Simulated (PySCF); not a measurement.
Species: C4H7F2O2Si (doublet state).
Structure used (GFN2-xTB), in Å, numbered top down from 1:
```
atom  x, y, z in Å
O1     0.5529   -1.2789    1.9627
C2     0.6476   -1.1173    0.7749
C3    -0.0454   -0.0522    0.0107
Si4   -1.7953   -0.7602   -0.4880
C5    -0.2205    1.2172    0.8253
F6    -1.4453    1.7932    0.5720
O7     0.5244    0.1680   -1.2724
C8     1.7710    0.6818   -1.3453
F9     2.5967    0.4184   -0.3024
H10    1.2126   -1.8189    0.1333
H11   -2.5785   -0.8599    0.7367
H12   -2.2892    0.1923   -1.4705
H13   -1.5314   -2.0684   -1.0857
H14   -0.1950    0.9723    1.8914
H15    0.5407    1.9646    0.5793
H16    2.2470    0.5568   -2.3072
```

The hyperfine couplings belong to this conformer and change with its torsions.

The species is `O=C[C@@]([SiH3])(CF)O[CH]F` [radical].

The calculation used UKS B3LYP, pcH-1 on C F H O Si, non-relativistic, mean-field spin-orbit, GIAO in PySCF. One conformer (not necessarily the lowest) at the GFN2-xTB geometry, without solvent, vibrations or thermal averaging. The geometry wasn't refined by DFT: couplings that depend on bond lengths, twists or pyramidal angles can differ widely from those at the functional's own minimum. Stability of the SCF solution: not tested.

Q: What is the g tensor, term by term?

A: 
```csv
Δg (ppm),1,2,3
relativistic mass correction,-236,-236,-236
gauge correction,0,43,44
orbital Zeeman/spin–orbit,-56,2118,2708
total,-292,1925,2516
```

So g = 2.00203, 2.00424, 2.00484 and g_iso = 2.00370; the tensor is rhombic: the two nearest values differ by 21 % of g3 − g1. Axes: g2 points within 9° of the C8–F9 bond.

Q: At 9.484 GHz, how far is the centre of the isotropic spectrum from where a free electron (g = 2.002319) resonates?

A: B = hν/(g μB) with μB/h = 13.99624 MHz/mT gives 338.41 mT for the free electron and 338.18 mT at g_iso, 0.23 mT lower.

Q: What are the electron Larmor frequencies g μB B/h along the three axes at 350 mT?

A: 9.8073, 9.8182, 9.8211 GHz for g1, g2 and g3, a range of 13.8 MHz.

Q: In a frozen sample, at which fields do the three g values resonate at 9.5, 34, 94 and 263 GHz (hyperfine left aside), and which band first spreads them over more than twice a line width of 0.5 mT?

A: 
```json
{"band": "X", "GHz": "9.5", "B(g3) mT": "338.56", "B(g2) mT": "338.66", "B(g1) mT": "339.03", "spread mT": "0.47"}
{"band": "Q", "GHz": "34.0", "B(g3) mT": "1211.68", "B(g2) mT": "1212.04", "B(g1) mT": "1213.38", "spread mT": "1.70"}
{"band": "W", "GHz": "94.0", "B(g3) mT": "3349.94", "B(g2) mT": "3350.93", "B(g1) mT": "3354.64", "spread mT": "4.70"}
{"band": "J", "GHz": "263.0", "B(g3) mT": "9372.72", "B(g2) mT": "9375.48", "B(g1) mT": "9385.87", "spread mT": "13.15"}
```

The spread grows in proportion to the frequency. Q band is the first where it exceeds 1.0 mT.

The largest Mulliken spin populations are on C8 (+0.84) and O7 (+0.10). No atom but C8 exceeds +0.15. The angles at C8 add up to 344.0°, so it is pyramidal.

The HOMO–LUMO gaps are 4.38 eV among the α and 5.84 eV among the β orbitals.

Time and hardware: the PySCF run behind this (16 atoms in its input) needed 1.9 min on one thread of Arm Neoverse V2, with a peak memory of 1.2 GiB. The host was shared, so the time is rough.
